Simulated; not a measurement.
What each rung costs, and what it gives

Saddle point of C₂H₇BO, closed shell (C₂H₇BO ([CH3][B]([CH3])[OH]) → C₂H₅B ([CH2][B][CH3]) + H₂O (still joined by a long B–O bond); bonds formed: O2–H4; bonds broken: C3–H4; bonds weakened to dative contacts: B1–O2), PBE0-D4/def2-TZVP structure:

```csv
atom,x (Å),y (Å),z (Å)
B1,0.0476,-0.0058,-0.0621
O2,0.4646,-1.2590,0.8257
C3,1.0159,1.0078,0.3088
H4,0.7900,-0.2289,1.2683
C5,-1.3405,-0.1224,-0.7503
H6,1.2120,-1.7528,0.4668
H7,0.8205,2.0699,0.2008
H8,2.0583,0.7933,0.5484
H9,-2.1231,-0.4327,-0.0520
H10,-1.6402,0.8168,-1.2178
H11,-1.3052,-0.8863,-1.5364
```

Barriers are electronic and count from the start structure reached by relaxing down the imaginary mode.

Basis: as named in each row; cores frozen in the correlated methods. B3LYP uses VWN-RPA correlation. Extrapolation: Hartree–Fock as exp(−7.88 √X), correlation as X^−2.97.

Times are rough, for one single point on 4 threads of a shared host (Intel Xeon).

The estimate by CCSD(T) at an estimated basis limit (MP2 extrapolated from triple and quadruple zeta, plus CCSD(T) − MP2 in triple zeta) is 3.553 eV.

```json
{"method": "HF", "basis": "STO-3G", "time (s)": "under 1", "barrier (eV)": "5.651", "method less estimate": "2.099"}
{"method": "PBE-D4", "basis": "STO-3G", "time (s)": "2", "barrier (eV)": "4.037", "method less estimate": "0.484"}
{"method": "SPW92", "basis": "def2-SVP", "time (s)": "2", "barrier (eV)": "3.078", "method less estimate": "-0.475"}
{"method": "B3LYP-D4", "basis": "6-31G", "time (s)": "2", "barrier (eV)": "3.699", "method less estimate": "0.146"}
{"method": "PBE-D4", "basis": "def2-SVP", "time (s)": "2", "barrier (eV)": "3.263", "method less estimate": "-0.290"}
{"method": "PBE0-D4", "basis": "def2-SVP", "time (s)": "2", "barrier (eV)": "3.495", "method less estimate": "-0.057"}
{"method": "SPW92", "basis": "def2-TZVPP", "time (s)": "3", "barrier (eV)": "3.038", "method less estimate": "-0.515"}
{"method": "PBE-D4", "basis": "def2-TZVPP", "time (s)": "4", "barrier (eV)": "3.221", "method less estimate": "-0.332"}
{"method": "BLYP-D4", "basis": "def2-TZVPP", "time (s)": "4", "barrier (eV)": "3.360", "method less estimate": "-0.193"}
{"method": "PBE0-D4", "basis": "def2-TZVPP", "time (s)": "6", "barrier (eV)": "3.434", "method less estimate": "-0.119"}
{"method": "r2SCAN-D4", "basis": "def2-TZVPP", "time (s)": "6", "barrier (eV)": "3.408", "method less estimate": "-0.145"}
{"method": "wB97M-V", "basis": "def2-SVP", "time (s)": "6", "barrier (eV)": "3.543", "method less estimate": "-0.010"}
{"method": "BHLYP-D4", "basis": "def2-TZVPP", "time (s)": "7", "barrier (eV)": "3.774", "method less estimate": "0.221"}
{"method": "CCSD(T)", "basis": "def2-SVP", "time (s)": "8", "barrier (eV)": "3.712", "method less estimate": "0.160"}
{"method": "CAM-B3LYP-D4", "basis": "def2-TZVPP", "time (s)": "8", "barrier (eV)": "3.585", "method less estimate": "0.032"}
{"method": "B3LYP-D4", "basis": "def2-TZVPP", "time (s)": "9", "barrier (eV)": "3.520", "method less estimate": "-0.033"}
{"method": "B97M-V", "basis": "def2-TZVPP", "time (s)": "12", "barrier (eV)": "3.564", "method less estimate": "0.011"}
{"method": "r2SCAN0-D4", "basis": "def2-TZVPP", "time (s)": "13", "barrier (eV)": "3.539", "method less estimate": "-0.013"}
{"method": "RPA on PBE", "basis": "def2-TZVPP", "time (s)": "13", "barrier (eV)": "3.520", "method less estimate": "-0.033"}
{"method": "B2PLYP", "basis": "def2-TZVPP", "time (s)": "14", "barrier (eV)": "3.548", "method less estimate": "-0.004"}
{"method": "PBE-QIDH", "basis": "def2-TZVPP", "time (s)": "15", "barrier (eV)": "3.563", "method less estimate": "0.010"}
{"method": "wB97X-V", "basis": "def2-TZVPP", "time (s)": "18", "barrier (eV)": "3.595", "method less estimate": "0.042"}
{"method": "wB97M-V", "basis": "def2-TZVPP", "time (s)": "19", "barrier (eV)": "3.497", "method less estimate": "-0.055"}
{"method": "MP2", "basis": "def2-QZVPP", "time (s)": "39", "barrier (eV)": "3.494", "method less estimate": "-0.059"}
{"method": "CCSD(T)", "basis": "def2-TZVPP", "time (s)": "110", "barrier (eV)": "3.556", "method less estimate": "0.003"}
```

All methods are single points on the PBE0-D4 structures.

The T1 diagnostic stays at or below 0.013.

Labels in which every atom is bracketed show which atoms are joined, not bond orders.
